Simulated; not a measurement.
Values are calculated unless marked as measured or tabulated.
Species: N4+. Configuration: [He] 2s1 (the NIST ground configuration).

Level of theory: Dirac Kohn-Sham, LDA (Slater exchange, Perdew-Wang correlation), spin-unpolarised, spherical densities, finite nucleus; Fermi nuclear charge, rms radius 2.5582 fm (a radial shooting solver on a logarithmic mesh with Libxc functionals).

Energy parts (eV):
| part | energy |
|---|---|
| total | -1303.551 |
| kinetic | 1300.871 |
| electron-nucleus | -2790.511 |
| Hartree | 300.167 |
| exchange-correlation | -114.078 |

Orbitals (lengths in bohr, moments of r in powers of bohr; r(max) is where P^2 peaks):
orbital  occ.  eigenvalue (eV)  r(max)    <r^4>    <r^2>   <1/r>  small-component weight
1s1/2       2        -476.3746  0.1488  0.01315  0.07109   6.631                5.85e-04
2s1/2       1         -87.2212  0.8957    2.871    1.306   1.387                1.02e-04
2p1/2       0         -77.5056  0.7586    2.404    1.119   1.321                9.29e-05
2p3/2       0         -77.4620  0.7592    2.409    1.120   1.319                9.28e-05
3s1/2       0         -32.7609   2.422    81.92    7.481  0.5724                3.90e-05
3d3/2       0         -28.7564   1.859    51.01    5.562  0.5344                3.42e-05
3d5/2       0         -28.7538   1.859    51.03    5.563  0.5343                3.42e-05

The highest occupied level is 2s1/2 at -87.221 eV. The density falls to 0.001 e/bohr^3 at r = 2.16 bohr. The electron density at the nucleus is 207.8 e/bohr^3. Summed over all electrons, <r^2> = 1.448 bohr^2, which gives a Langevin (diamagnetic) susceptibility term of -1.15 x 10^-6 cm^3/mol. For comparison, the ionisation energy in NIST's Atomic Spectra Database is 97.890 eV (measured). In exact Kohn-Sham theory the highest level is minus the ionisation energy, but local and semilocal functionals leave it too shallow, through self-interaction and a potential that decays too fast; potentials with the right tail come closer.

Beside tabulated values, note that spin-unpolarised runs miss the spin-polarisation part of the exchange energy of open shells.

Timing: the run behind this took 0.03 s (wall time) on one thread (processor not recorded).
